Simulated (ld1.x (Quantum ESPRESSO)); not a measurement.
## U PAW: all-electron and pseudo phase curves

```json
{"Element": "uranium", "Generator": "ld1.x (Quantum ESPRESSO) 7.5", "Type": "PAW", "Functional": "PBEsol", "Relativity": "scalar-relativistic", "Frozen core": "[Xe] 4f14 5d10", "Valence charge": "14", "Reference configuration": "5f4 6s2 6p6 6d0 7s2 7p0", "Partial waves": "6s (bound): rcut 1.90, rcutus 2.10 bohr; 7s (bound): rcut 1.90, rcutus 2.10 bohr; 6p (bound): rcut 3.25, rcutus 3.60 bohr; 7p (bound, empty): rcut 3.25, rcutus 3.60 bohr; 6d (bound, empty): rcut 0.70, rcutus 0.90 bohr; 6d channel at 0.25 Ry: rcut 0.70, rcutus 0.90 bohr; 5f (bound): rcut 1.25, rcutus 1.30 bohr; 5f channel at 0.3 Ry: rcut 1.25, rcutus 1.30 bohr", "Local potential": "all-electron potential smoothed inside 1.35 bohr (lloc = -2)", "Core correction": "Bessel-smoothed model core inside 0.45 bohr", "Augmentation charge": "BESSEL, radius 0.65 bohr"}
```

The phase is arctan(r·u′/u) with u = r·R(r), unwrapped; energies in Ry, scanned from -5 to 5 Ry. A pole is an energy at which the radial function vanishes at the test radius. The pseudo phase is shifted by a multiple of π to meet the all-electron one at the reference energy, and phase errors are pseudo minus all-electron; the curves can meet again beyond the range given. Levels narrower than the energy grid can be missing from the lists of poles.

```tsv
channel	radius (bohr)	reference energy (Ry)	poles, all-electron	poles, pseudo	unbroken range about the reference energy with phases within 0.05 rad	phase error 1 Ry above the reference energy (rad)
s	3.89	-0.28	-3.32, 0.73	-3.32, 0.72, 1.51	-3.3 to 1.4	-0.002
p	3.89	-0.07	-1.53, 1.78	-1.52, -0.61, 0.69	-0.3 to 0.1	-0.357
d	3.89	-0.12	0.29, 3.50	0.29, 3.49	the whole range	-0.000
f	3.89	-0.06	-0.01, 2.29	-0.01, 2.29	below 3.9	-0.001
```

Note: ghost state, extra bound levels that the all-electron valence spectrum of the same l lacks: d at -95.3 eV (p not tested). A true bound ghost makes a file unfit for plane-wave use. Its overlap operator is not positive definite in a basis up to 400 Ry (lowest eigenvalue p -0.62), so the file is unfit for use: the generalised eigenproblem breaks down once the basis is large enough, and its test numbers describe a broken file. The 6d radius (0.90 bohr) lies inside the outermost node of the all-electron wave (1.08 bohr), which a nodeless pseudo-wave cannot match soundly.

Phases in the s channel:

| E (Ry) | all-electron | pseudo |
| --- | --- | --- |
| -5.00 | 1.448 | 1.448 |
| -4.74 | 1.444 | 1.444 |
| -4.48 | 1.440 | 1.440 |
| -4.22 | 1.435 | 1.435 |
| -3.96 | 1.430 | 1.430 |
| -3.70 | 1.423 | 1.423 |
| -3.44 | 1.407 | 1.407 |
| -3.18 | -1.722 | -1.722 |
| -2.92 | -1.736 | -1.736 |
| -2.66 | -1.747 | -1.747 |
| -2.40 | -1.760 | -1.760 |
| -2.14 | -1.776 | -1.776 |
| -1.88 | -1.796 | -1.796 |
| -1.62 | -1.823 | -1.823 |
| -1.36 | -1.861 | -1.861 |
| -1.10 | -1.922 | -1.922 |
| -0.84 | -2.035 | -2.035 |
| -0.58 | -2.314 | -2.314 |
| -0.32 | -3.259 | -3.260 |
| -0.06 | -4.229 | -4.229 |
| 0.20 | -4.519 | -4.519 |
| 0.46 | -4.640 | -4.641 |
| 0.72 | -4.710 | -4.712 |
| 0.98 | -4.762 | -4.766 |
| 1.24 | -4.809 | -4.822 |
| 1.50 | -4.858 | -7.835 |
| 1.76 | -4.920 | -8.029 |
| 2.02 | -5.014 | -8.120 |
| 2.28 | -5.203 | -8.278 |
| 2.54 | -5.744 | -8.690 |
| 2.80 | -6.901 | -9.814 |
| 3.06 | -7.417 | -10.493 |
| 3.32 | -7.596 | -10.711 |
| 3.58 | -7.684 | -10.811 |
| 3.84 | -7.736 | -10.869 |
| 4.10 | -7.772 | -10.908 |
| 4.36 | -7.800 | -10.936 |
| 4.62 | -7.822 | -10.959 |
| 4.88 | -7.840 | -10.979 |

The phases are scanned on a grid, which can step over a narrow ghost, so a range of agreement may be shorter than given.

Time and hardware: the run behind this took 2.1 s on one thread (processor not recorded).
